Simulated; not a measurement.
C₆H₈CuO₁₀²⁻, relaxed as a doublet with UKS PBE-D4/def2-SVP, starting from the GFN2-xTB (ALPB water) geometry. Force threshold 0.03 eV/Å.

A multiply charged anion in the gas phase is held together partly by the finite basis. The highest occupied level of the charge -2 doublet lies above zero (up to 2.03 eV). The electron is either unbound and held by the finite basis, or the level is raised by self-interaction error. In the doublet geometry the species has come apart into loosely held pieces.

Start:

```xyz
25

C    -2.062   -2.118   -1.124
C     2.562    1.543    1.026
C    -2.197    1.710    0.918
C    -1.492    2.515   -0.195
C     1.738   -1.385   -0.950
C     1.251   -2.036    0.363
Cu   -0.190    0.218    0.038
O    -1.749   -0.781   -1.500
O     1.274    1.327    1.593
O    -1.728    0.554    1.159
O    -3.160    2.202    1.511
O    -1.928    3.623   -0.517
O    -0.473    1.971   -0.725
O     1.084   -0.368   -1.345
O     2.704   -1.865   -1.549
O     1.677   -3.147    0.689
O     0.422   -1.357    1.049
H    -1.277   -0.797   -2.348
H    -2.732   -2.566   -1.859
H    -2.552   -2.049   -0.154
H    -1.156   -2.722   -1.014
H     1.358    0.704    2.333
H     3.223    2.002    1.763
H     2.409    2.213    0.182
H     2.994    0.608    0.654
```

```csv
step,energy (eV),largest force component (eV/Å),SCF passes
1,-71405.9560,1.387,31
2,-71406.4388,1.387,30
3,-71406.6132,2.149,30
4,-71406.7787,1.928,30
5,-71407.0345,0.629,29
6,-71407.1378,0.430,29
7,-71407.1852,0.568,29
8,-71407.2410,0.339,28
9,-71407.2697,0.211,28
10,-71407.2759,0.497,26
11,-71407.3077,0.216,24
14,-71407.3525,0.275,23
17,-71407.4146,0.207,23
20,-71407.4616,0.218,23
23,-71407.4960,0.125,26
26,-71407.5123,0.125,24
29,-71407.5231,0.049,23
32,-71407.5302,0.195,23
35,-71407.5552,0.273,29
38,-71407.5772,0.209,26
41,-71407.5948,0.018,22
44,-71407.5982,0.101,23
47,-71407.6007,0.011,23
49,-71407.6009,0.012,23
```

Force components are those of the run's own axes.

End:

```xyz
25

C    -2.899   -2.087   -2.312
C     2.861    2.144    2.304
C    -1.348    2.498    0.839
C    -2.379    1.758   -0.093
C     1.157   -2.161   -0.872
C     2.075   -1.552    0.248
Cu   -0.134    0.149    0.032
O    -1.711   -2.443   -2.964
O     3.141    0.823    2.677
O    -0.231    1.847    1.018
O    -1.616    3.595    1.338
O    -3.492    2.241   -0.320
O    -1.940    0.629   -0.579
O     0.065   -1.475   -1.103
O     1.480   -3.193   -1.460
O     3.131   -2.100    0.566
O     1.610   -0.451    0.785
H    -0.976   -2.158   -2.352
H    -3.727   -2.023   -3.062
H    -2.841   -1.104   -1.788
H    -3.243   -2.842   -1.546
H     2.646    0.252    2.026
H     3.059    2.823    3.170
H     1.803    2.301    1.986
H     3.510    2.529    1.463
```

Bonds lost: Cu7–O8, Cu7–O9 (atoms count from 1). The end holds 3 separate pieces.

The force fell under the threshold at step 41, but the optimiser went on and released 0.006 eV more. No frequencies were taken in this run, so the end may be a saddle point.

It took 3.5 min on 2 threads of AMD EPYC 7R13 on a shared host and a share (18 GiB) of an NVIDIA H100 80GB HBM3, peak host memory 0.97 GiB.
